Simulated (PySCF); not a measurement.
# A ladder of Hamiltonians for Ts(113+) (tennessine, charge +113)

Occupied: 1s1/2, 2s1/2. Hartree-Fock calculated with PySCF 2.14 in an even-tempered Gaussian basis (15 s from 48 bohr⁻², ratio 2.7; 14 p from 57 bohr⁻², ratio 2.7), Gaussian nucleus throughout. NR is non-relativistic, sf-X2C the spin-free one-electron X2C Hamiltonian, X2C adds the bare one-electron spin-orbit term, X2C-SNSO screens it by Boettger's factors, DC is four-component Dirac-Coulomb, and the Gaunt and Breit terms are added at first order (total energies over the DC spinors, levels after relaxing the spinors in that mean field). QED terms are absent. Levels marked empty are virtual spinors of this ion.

```json
{"Hamiltonian": "NR", "E (hartree)": "-16924.2718", "E − E(DC) (hartree)": "5321.6844", "CPU seconds": "0.28"}
{"Hamiltonian": "sf-X2C", "E (hartree)": "-22218.2857", "E − E(DC) (hartree)": "27.6705", "CPU seconds": "0.17"}
{"Hamiltonian": "X2C", "E (hartree)": "-22218.2857", "E − E(DC) (hartree)": "27.6705", "CPU seconds": "0.17"}
{"Hamiltonian": "X2C-SNSO", "E (hartree)": "-22218.2857", "E − E(DC) (hartree)": "27.6705", "CPU seconds": "0.17"}
{"Hamiltonian": "DC", "E (hartree)": "-22245.9562", "E − E(DC) (hartree)": "0.0000", "CPU seconds": "4"}
{"Hamiltonian": "DC+Gaunt", "E (hartree)": "-22208.3237", "E − E(DC) (hartree)": "37.6325", "CPU seconds": "6.5"}
{"Hamiltonian": "DC+Breit", "E (hartree)": "-22209.3120", "E − E(DC) (hartree)": "36.6441", "CPU seconds": "45"}
```

| level (eV) | NR | sf-X2C | X2C | X2C-SNSO | DC | DC+Gaunt | DC+Breit |
| --- | --- | --- | --- | --- | --- | --- | --- |
| 1s1/2 | -182967.3 | -236252.6 | -236252.6 | -236252.6 | -236885.4 | -235999.5 | -236012.4 |
| 2s1/2 | -44820.7 | -61828.0 | -61828.0 | -61828.0 | -61938.6 | -61810.4 | -61823.7 |
| 2p1/2 (empty) | -44153.0 | -49092.1 | -61184.3 | -60827.1 | -61021.9 | -60799.5 | -60818.7 |
| 2p3/2 (empty) | -44153.0 | -49092.1 | -45996.1 | -46041.6 | -46059.1 | -45974.3 | -45995.8 |
| 3s1/2 (empty) | -19518.4 | -25158.0 | -25158.0 | -25158.0 | -25187.7 | -25154.1 | -25159.4 |

```
interval (eV)    X2C  X2C-SNSO     DC  DC+Gaunt  DC+Breit
2p3/2 − 2p1/2  15190     14790  14960     14830     14820
```

Weight of the small component: 1s1/2 0.232, 2s1/2 0.0604, 2p1/2 0.0609, 2p3/2 0.0457, 3s1/2 0.0246.

The whole ladder took 57 s of wall time on 1 thread of AMD EPYC 7R43 64-Core Processor (shared host), launched as `OMP_NUM_THREADS=1 python relrun3.py TASK.json OUT` (a driver that calls PySCF for each Hamiltonian).

Dirac-Coulomb iterations, started from the X2C spinors:

```
with_ssss True, with_gaunt False, with_breit False
light speed = 137.03599967994
init E= -21640.7407009978
cycle= 1 E= -22245.9552169271  delta_E= -605  |g|=   12  |ddm|= 0.25
cycle= 2 E= -22245.9561903387  delta_E= -0.000973  |g|= 0.0219  |ddm|= 0.0019
cycle= 3 E= -22245.9561903522  delta_E= -1.35e-08  |g|= 5.74e-05  |ddm|= 9.91e-06
```
